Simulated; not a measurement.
Reactions of CH$_{3}$ClGaI, SMILES `[CH3][Ga]([Cl])[I]`.

Isolated molecules relaxed with PBE0-D4/def2-TZVP; ΔE leaves out vibrations. CCSD(T)/CBS adds triple-zeta CCSD(T) − MP2 to the extrapolated MP2 energy (def2 sets, frozen cores). This one scheme is used for every species. DFT in def2-TZVPP. Elements past krypton have def2 core potentials. For Ga, I outer-core shells are correlated without core-valence functions, which leaves a few kJ/mol of doubt a bond. Scalar relativity is left out up to krypton. One conformer a species, not always the lowest.

```tsv
reaction	ωB97X-V (eV)	LDA (SPW92) (eV)	CCSD(T)/CBS(def2) (eV)
`[CH3][Ga]([Cl])[I]` + HCl → `[Cl][Ga]([Cl])[I]` + CH₄	-1.17	-1.05	-1.11
`[CH3][Ga]([Cl])[I]` + `C#N` → `[CH3][Ga]([Cl])[C]#N` + HI	0.91	0.94	0.98
`[CH3][Ga]([Cl])[I]` + benzene → `[CH3][Ga]([Cl])[c]1ccccc1` + HI	1.38	1.31	1.35
`[CH3][Ga]([Cl])[I]` + H–F → `[CH3][Ga]([F])[I]` + HCl	0.27	0.30	0.37
```

Largest T1 diagnostic: 0.014, for `C#N`.

Wall-clock times of runs on species here: PBE0-D4/def2-TZVP relaxation (11 runs), 0.65 to 43 s each. They ran on 2 to 4 threads of various AMD EPYC, Arm Neoverse and Intel Xeon processors (where recorded), plus one NVIDIA H100 GPU for one of the runs. Some shared hosts and GPUs; development build.
